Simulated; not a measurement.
Geometry optimisation, DFT PBE, scalar-relativistic, plane waves, PAW.

Input file:

```yaml
accuracy: low
crystal:
  lattice:
    - [5.373995, 0.0, 0.0]
    - [0.0, 5.373995, 0.0]
    - [0.0, 0.0, 5.373995]
  atoms:
    - { symbol: O, position: [0.3760363, 0.4257883, 0.9728867] }
    - { symbol: H, position: [0.4806652, 0.2895242, 1.0273698] }
    - { symbol: H, position: [0.4918489, 0.5608271, 0.9439819] }
    - { symbol: O, position: [0.5724938, 0.9106733, 0.3819505] }
    - { symbol: H, position: [0.5416934, 0.8643434, 0.2105201] }
    - { symbol: H, position: [0.4099025, 0.956849, 0.4445237] }
    - { symbol: O, position: [0.8185319, 0.5970175, 0.6076941] }
    - { symbol: H, position: [0.9254566, 0.5716116, 0.7505408] }
    - { symbol: H, position: [0.7954952, 0.4313874, 0.5404668] }
    - { symbol: O, position: [-0.0581577, 0.9047443, 0.0903314] }
    - { symbol: H, position: [0.0971646, 0.9949754, 0.0756059] }
    - { symbol: H, position: [-0.0368703, 0.7631459, -0.019123] }
    - { symbol: S, position: [0.0916735, 0.0773968, 0.6574926] }
    - { symbol: O, position: [0.189948, 0.3279124, 0.6018739] }
    - { symbol: O, position: [-0.1796987, 0.0341992, 0.6582325] }
basis:
  ecutwfc: 420.0
kpoints:
  mp_grid: { grid: [1, 1, 1] }
hamiltonian:
  xc: pbe
scf:
  occupations: { method: fermi_dirac, width: 0.05 }
  lower_state_search: "off"
relax:
  f_tol: 0.3
  max_steps: 15
  adjacent_minimum: "off"
output:
  write_density: true
  write_potential: true
  elf: true
  volumetric_format: npy
```

Command:

```bash
$ dft run input.yaml --threads 1 --pin off --max-ram 3072MiB --backend cpu --events-out ev --progress --plain --runs-dir out
```

**Question.** Where does it end, and by what steps?

**Answer.** It did not converge within its limit. Limits of this set-up: coarse k mesh, low accuracy level. After 14 steps the energy has fallen by 4.778 eV; H12 moved furthest, 1.32 Å.

```tsv
step	energy less start (eV)	largest force component (eV/Å)	accepted
0	0.0000	2.116	yes
1	-1.2397	2.054	yes
2	-1.7938	2.313	yes
3	-2.4835	2.130	yes
4	-3.0776	2.260	yes
5	-3.5148	1.613	yes
6	-3.9150	1.192	yes
7	-4.1276	0.929	yes
8	-4.2899	0.953	yes
9	-4.3664	1.610	yes
10	-4.4768	0.900	yes
11	-4.5640	0.472	yes
12	-4.6471	0.591	yes
13	-4.7178	0.463	yes
14	-4.7784	0.371	yes
```

```xyz
15
Lattice="5.3740 0.0000 0.0000 0.0000 5.3740 0.0000 0.0000 0.0000 5.3740" Properties=species:S:1:pos:R:3
O 2.197 2.756 5.507
H 2.408 1.863 5.828
H 2.604 2.807 4.604
O 2.901 5.638 1.520
H 3.428 5.112 0.867
H 3.008 5.105 2.341
O 3.423 2.999 3.037
H 4.341 2.719 3.214
H 3.077 2.298 2.459
O 0.561 4.753 0.565
H 1.338 5.235 0.972
H 1.000 3.860 0.400
S 0.094 0.132 3.759
O 0.573 1.486 3.467
O -1.308 0.047 4.153
```

Time of the run: 13 s on 1 thread of Arm Neoverse V2 (shared host), peak memory 0.29 GiB.
